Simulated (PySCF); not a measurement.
An unknown is described by computed data only.

Formula: CH3Cl2InS.

- UV, strongest line: among the 10 lowest singlet transitions: S9 at 6.30 eV (197 nm, f = 0.325) [TDDFT wB97X-D/def2-SVPD]
- UV, first state: lowest singlet excitation: 4.05 eV (306 nm, f = 0.007) [TDDFT wB97X-D/def2-SVPD]
- Rotational structure: rotational constants A, B, C: 1.853, 1.129, 0.705 GHz [PBE0-D3(BJ)/def2-SVP]
- Dipole: 2.77 D [wB97X-D/def2-SVPD]
- 13C NMR: chemical shifts (computed TMS as zero) by class: 15.6 (1 C) ppm [GIAO KT2/pcSseg-1 (def2-TZVP on In)]
- NMR, other nuclei: isotropic shieldings of nuclei other than C and H, by class: 514 (1 S), 846 (2 Cl) ppm [GIAO KT2/pcSseg-1 (def2-TZVP on In)]

Electronic properties: PySCF, gas phase, density fitting. Levels stand in brackets. Geometry: PBE0-D3(BJ)/def2-SVP, one conformer, isolated molecule. Atoms past krypton carry effective core potentials; spin–orbit coupling is left out. NMR values are class means; diastereotopic atoms form classes of their own.

Problem. Give a SMILES that accounts for the data.

Solution. The one carbon: carbon bonded to S and 3 H (15.6 ppm). The other shieldings belong to: 514 ppm, sulfur bonded to C and In; 846 ppm, chlorine bonded to In. By its constants the optimised geometry is an asymmetric top. Structure: `C[S][In]([Cl])[Cl]` (InCl2(SMe)). The assignments are read from this structure; whether some other isomer fits the data as well wasn't checked.

Wall times with 8 atoms in the input: KT2/pcSseg-1 In:def2-TZVP NMR shielding, 20 s; PBE0-D3(BJ)/def2-SVP geometry optimisation, 48 s; TDDFT wB97X-D/def2-SVPD, 71 s. They ran on one thread (processor not recorded). The times give a sense of scale, and aren't a controlled comparison.
